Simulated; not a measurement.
Results of a calculation; reference values are marked as such.
Neutral hassium inside a hard spherical wall (all orbitals vanish at R), configuration held at [Rn] 5f14 6d6 7s2 and not refilled when levels cross. Code: a radial shooting solver on a logarithmic mesh with Libxc functionals. Model: scalar-relativistic Kohn-Sham, PBE, spin-polarised, spherical densities, finite nucleus; open shells are filled with parallel spins first (spin-orbit coupling, left out, can overturn this in heavy ions); Fermi nuclear charge, rms radius 5.97 fm (estimated from 0.836 A^(1/3) + 0.57 fm). Eigenvalues in eV for spin up, with the zero of energy where the potential of the charges vanishes at infinity; a dash marks a level that is unbound or too diffuse for the functional's potential to be trusted. A positive occupied level is held by the wall or, in an anion where self-interaction has pushed it up, behind a barrier. The pressure on the wall is -dE/dV.

| R (bohr) | E (hartree) | kinetic (hartree) | e(6p) | e(5f) | e(7s) | e(6d) | e(7p, empty) | e(7d, empty) | pressure (GPa) |
|---|---|---|---|---|---|---|---|---|---|
| free | -42525.2239 | 54615.186 | -47.747 | -42.948 | -8.342 | -5.985 | -1.311 | - | 0 |
| 10 | -42525.2238 | 54615.188 | -47.733 | -42.934 | -8.332 | -5.973 | -1.195 | 2.861 | 0.00454 |
| 8 | -42525.2218 | 54615.209 | -47.623 | -42.822 | -8.247 | -5.876 | -0.823 | 4.816 | 0.105 |
| 7 | -42525.2157 | 54615.263 | -47.392 | -42.585 | -8.062 | -5.672 | -0.273 | 6.816 | 0.534 |
| 6 | -42525.1916 | 54615.443 | -46.761 | -41.928 | -7.528 | -5.117 | 0.991 | 10.425 | 2.89 |
| 5 | -42525.0931 | 54616.056 | -45.091 | -40.148 | -5.938 | -3.616 | 4.166 | 17.686 | 17.4 |
| 3.5 | -42523.9897 | 54621.360 | -36.638 | -30.620 | 5.583 | 5.125 | 23.893 | 51.752 | 380 |
| 2 | -42502.5949 | 54708.854 | 17.520 | 26.126 | 135.26 | 78.373 | 201.22 | 277.25 | 32300 |
| 1.5 | -42436.5178 | 54950.868 | 133.51 | 113.55 | 409.38 | 231.83 | 529.71 | 647.70 | 282000 |

Cost: 9 timed runs behind this took 0.41 to 0.52 s of wall time each (median 0.45 s), on one thread (processor not recorded).
